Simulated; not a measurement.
Reactions of CH$_{9}$BGeSi (`B[CH]([SiH3])[GeH3]`).

Gas-phase electronic energies from the program, PBE0-D4/def2-TZVP geometries. CBS: MP2 limit from def2 TZ/QZ plus the TZ coupled-cluster correction, frozen cores. This one scheme is used for every species. Functionals use def2-TZVPP. Elements past krypton have def2 core potentials. For Br, Ge, Se, Sn, Te outer-core shells are correlated without core-valence functions, which leaves a few kJ/mol of doubt a bond. Scalar relativity is left out up to krypton. Each species was taken in one conformer, which may not be the lowest.

```tsv
reaction	PBE0-D4 (kJ/mol)	CCSD(T)/CBS(def2) (kJ/mol)
`B[CH]([SiH3])[GeH3]` + `[GeH3][TeH]` → `[GeH3][Te][GeH3]` + `BC[SiH3]`	-72	-65
`B[CH]([SiH3])[GeH3]` + `O[SiH](O)F` → `O[SiH](F)[O][GeH3]` + `BC[SiH3]`	-32	-32
`B[CH]([SiH3])[GeH3]` + `C=[CH][AlH2]` → `C=[C]([AlH2])[GeH3]` + `BC[SiH3]`	9	11
`B[CH]([SiH3])[GeH3]` + `COB[SiH3]` → `C[O][GeH3]` + `BC([SiH3])B[SiH3]`	88	95
`B[CH]([SiH3])[GeH3]` + HBr → `B[CH]([GeH3])Br` + SiH₄	74	73
`B[CH]([SiH3])[GeH3]` + `C=C(F)S` → `C=C(F)S[SiH3]` + `B[CH2][GeH3]`	-50	-47
`B[CH]([SiH3])[GeH3]` + `CO[SiH](C)F` → `CO[Si](C)(F)[GeH3]` + `BC[SiH3]`	-14	-1
`B[CH]([SiH3])[GeH3]` + `CC(O)(F)[SeH]` → `OC(F)([SiH3])[SeH]` + `B[CH](C)[GeH3]`	75	78
`B[CH]([SiH3])[GeH3]` + `CC1N[SiH2]1` → `CC1[SiH2]N1[SiH3]` + `B[CH2][GeH3]`	-52	-55
`B[CH]([SiH3])[GeH3]` + `[OH][SnH2][OH]` → `[OH][SnH2][O][SiH3]` + `B[CH2][GeH3]`	-84	-92
```

Largest T1 diagnostic: 0.014, for `COB[SiH3]`.

Wall-clock times of runs on species here (2 to 15 atoms): PBE0-D4/def2-TZVPP single point (26 runs), 0.45 to 13 s each on 2 to 4 threads, plus one NVIDIA H100 GPU for one of the runs; CCSD(T)/def2-TZVPP single point (26 runs), 0.89 s to 15 min each on 2 to 4 threads, plus one NVIDIA H100 GPU for 2 of the runs. They ran on various AMD EPYC, Arm Neoverse and Intel Xeon processors (where recorded). Some hosts and some GPUs were shared with other jobs. The program was a development build.
